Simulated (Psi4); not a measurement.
Someone meant to run CCSD/def2-SV(P) (Psi4) on CH₃Cl, charge +1, doublet, geometry from GFN2-xTB (a state made from the parent by changing its charge; the spin is typed, not shown lowest).

Input for Psi4:
```
memory 2 GB

molecule mol {
1 2
  C    -0.001316    0.045233   -1.082383
  Cl    0.000779   -0.026766    0.640490
  H    -0.032116    1.094163   -1.421473
  H     0.908733   -0.428975   -1.486269
  H    -0.881960   -0.481562   -1.486289
}

set basis def2-sv(p)
set reference uhf
set e_conv df

energy('ccsd')
print_variables()
```

What the program printed (banner, timings and long lists left out):

```
Error: option E_CONV is not contained in the list of available options.

Error: option E_CONV is not contained in the list of available options.

Did you mean?

Did you mean?

Traceback (most recent call last):
  File "psi4", line 375, in <module>
  File "<string>", line 26, in <module>

RuntimeError:
Fatal Error: E_CONV is not a valid option.
The most recent 5 function calls were:

psi::PsiException::PsiException(std::__cxx11::basic_string<char, std::char_traits<char>, std::allocator<char> >, char const*, int)

Printing out the relevant lines from the Psithon --> Python processed input file:
      H    -0.881960   -0.481562   -1.486289
    ""","mol")
    core.IO.set_default_namespace("mol")
    core.set_global_option("BASIS", "def2-sv(p)")
    core.set_global_option("REFERENCE", "uhf")
--> core.set_global_option("E_CONV", "df")
    energy('ccsd')
    print_variables()

!----------------------------------------------------------------------------------!
!                                                                                  !
! Fatal Error: E_CONV is not a valid option.                                       !
! The most recent 5 function calls were:                                           !
! psi::PsiException::PsiException(std::__cxx11::basic_string<char,                 !
!     std::char_traits<char>, std::allocator<char> >, char const*, int)            !
!                                                                                  !
!----------------------------------------------------------------------------------!
```

**Question.** Find the mistake and give the fix.

**Answer.** An option was typed that Psi4 doesn't have. The program stops before any SCF cycle: `Fatal Error: E_CONV is not a valid option.`. Mend: drop it, or use the name from the manual with a value that fits.
```diff
 set reference uhf
-set e_conv df
```
The mended run converges to -498.82513 Eh.
